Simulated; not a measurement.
A set of 12 reactions (ligand exchange), with CCSD(T)/CBS values in kJ/mol:

| reaction | ΔE |
| --- | --- |
| `N[CH]([SiH3])[GeH3]` + `CSS` → `CS[S][GeH3]` + `NC[SiH3]` | -59.3 |
| `[SiH3][CH2][SnH2][SH]` + HCl → `[SH][SnH2][Cl]` + `C[SiH3]` | -97.8 |
| `BO` + `[NH2][GeH3]` → `B[NH][GeH3]` + H₂O | -8.7 |
| `BO[SiH](N)[SiH3]` + H₂S → `N[SiH]([SiH3])S` + `BO` | 35.1 |
| `O[SiH2][SiH2]S` + NH₃ → `N[SiH2]S` + `O[SiH3]` | -54.8 |
| `[SiH3][SiH2][SiH]1[CH2][AlH]1` + `[OH][Al]([OH])[Cl]` → `[OH][Al]([Cl])[O][SiH3]` + `[SiH3][SiH]1[CH2][AlH]1` | -97.8 |
| `C=CS[SiH2]C` + `BN` → `BN[SiH2]C` + `C=CS` | 16.5 |
| `N[CH]([SiH3])[GeH3]` + `N[SiH2][SeH]` → `[SiH3]N[SiH2][SeH]` + `N[CH2][GeH3]` | -58.4 |
| `O=C(O)C[SiH2]F` + `O[SiH2]S` → `O[SiH2]S[SiH2]F` + `CC(=O)O` | -69.6 |
| `O[SiH](S)[GeH3]` + NH₃ → `N[SiH](O)S` + GeH₄ | -58.0 |
| `[NH2][AlH][SiH]1[SiH2]S1` + H–F → `F[SiH]1[SiH2]S1` + `[NH2][AlH2]` | -93.5 |
| `[BH2][AlH][SiH3]` + `CN[SiH3]` → `[BH2][AlH][N](C)[SiH3]` + SiH₄ | -95.8 |

Program: an electronic-structure code. Geometries: PBE0-D4/def2-TZVP. ΔE: electronic, gas phase. CCSD(T)/CBS adds triple-zeta CCSD(T) − MP2 to the extrapolated MP2 energy (def2 sets, frozen cores). This one scheme is used for every species. Functionals use def2-TZVPP. B3LYP here is the variant with VWN-RPA as its local correlation; programs differ in this. def2 core potentials past Kr. For Ge, Se, Sn outer-core shells are correlated without core-valence functions, which leaves a few kJ/mol of doubt a bond. Scalar relativity is left out up to krypton. Each species was taken in one conformer, which may not be the lowest.

(1) Give the mean, mean absolute and largest difference (level minus CCSD(T)/CBS, kJ/mol) for: PBE0-D4, B3LYP-D4, ωB97X-V, ωB97M-V, B2PLYP, r2SCAN, B3LYP, HF/def2-TZVPP, MP2/def2-TZVPP, CCSD(T)/def2-TZVPP, HF/def2-QZVPP, MP2/def2-QZVPP, HF/CBS(def2), CCSD/CBS(def2). (Estimate.)

The largest T1 diagnostic in the set is 0.015, for `CC(=O)O` (customary mark 0.02).

CCSD(T)/CBS is a level of theory with its own doubt, and the functionals carry their triple-zeta basis error, so these figures describe this set and don't rank the functionals.

Answers

(1) The program gave:
| level | mean | mean absolute | largest |
| --- | --- | --- | --- |
| PBE0-D4 | 4.9 | 9.2 | 18.3 |
| B3LYP-D4 | -1.4 | 3.4 | -10.5 |
| ωB97X-V | -0.9 | 3.4 | -10.4 |
| ωB97M-V | -2.3 | 3.9 | -13.3 |
| B2PLYP | -3.8 | 5.5 | -14.7 |
| r2SCAN | -0.2 | 5.5 | -14.2 |
| B3LYP | -3.5 | 7.4 | -21.1 |
| HF/def2-TZVPP | -13.2 | 18.5 | -37.4 |
| MP2/def2-TZVPP | -2.6 | 3.8 | -12.6 |
| CCSD(T)/def2-TZVPP | 0.4 | 1.9 | 4.5 |
| HF/def2-QZVPP | -14.3 | 19.5 | -40.7 |
| MP2/def2-QZVPP | -3.1 | 3.9 | -12.0 |
| HF/CBS(def2) | -14.4 | 19.7 | -41.1 |
| CCSD/CBS(def2) | -1.6 | 2.7 | -5.9 |

Wall-clock times of runs on species here (2 to 14 atoms): PBE0-D4/def2-TZVPP single point (45 runs), 0.15 to 6 s each on 2 to 4 threads; B97M-V/def2-TZVPP single point (36 runs), 0.45 to 14 s each on 2 to 4 threads; wB97M-V/def2-TZVPP single point (45 runs), 0.55 to 21 s each on 2 to 4 threads; CCSD(T)/def2-QZVPP single point (13 runs), 0.75 s to 5.6 min each on 2 to 4 threads, plus one NVIDIA H100 GPU for 2 of the runs; MP2/def2-QZVPP single point (31 runs), 4.3 to 45 s each on 2 to 4 threads; PBE0-D4/def2-TZVP vibrational analysis (36 runs), 0.8 s to 3.8 min each on 2 to 4 threads. They ran on various AMD EPYC, Arm Neoverse and Intel Xeon processors (where recorded). Some hosts and some GPUs were shared, and the program was a development build.
